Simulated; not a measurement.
Species: neutral praseodymium. Configuration: [Xe] 4f3 6s2 (the NIST ground configuration). All-electron calculation, Dirac Kohn-Sham, PBE, spin-unpolarised, spherical densities, finite nucleus; open shells are shared between the two j in proportion to 2j + 1; Fermi nuclear charge, rms radius 4.8919 fm. Program: a radial shooting solver on a logarithmic mesh with Libxc functionals.

Normalised radial functions P(r) = r R(r) (large component), r in bohr:

```
   r/bohr * 4d5/2, o 5s1/2, + 4f5/2 (the largest magnitude, 1.2, reaches the edge; | marks zero, & curves that meet)
 0.004662                             & o
 0.007415                             &  o
  0.01179                             &  o
  0.01876                             & o
  0.02983                             &*
  0.04744                         o   +  *
  0.07546                        o    +       *
     0.12                             o +            *
   0.1909                             |    +  o      *
   0.3035                             *o         +
   0.4828     *           o           |                 +
   0.7678  *                          | o                  +
    1.221                 *           |               +    o
    1.942                           * |        +     o
    3.114                             *  o+
    4.952                             & +
    7.876                             &
    12.53                             &
```

4d5/2: eigenvalue -108.90 eV, 1 radial node at r = 0.302 bohr, <r> = 0.732 bohr, 90 % of the charge inside 1.10 bohr. 5s1/2: eigenvalue -38.970 eV, 4 radial nodes at r = 0.0296, 0.117, 0.309, 0.737 bohr, <r> = 1.51 bohr, 90 % of the charge inside 2.17 bohr. 4f5/2: eigenvalue -1.446 eV, 0 radial nodes, <r> = 1.19 bohr, 90 % of the charge inside 2.14 bohr.

Run time: the run behind this took 0.14 s (wall time) on one thread (processor not recorded).
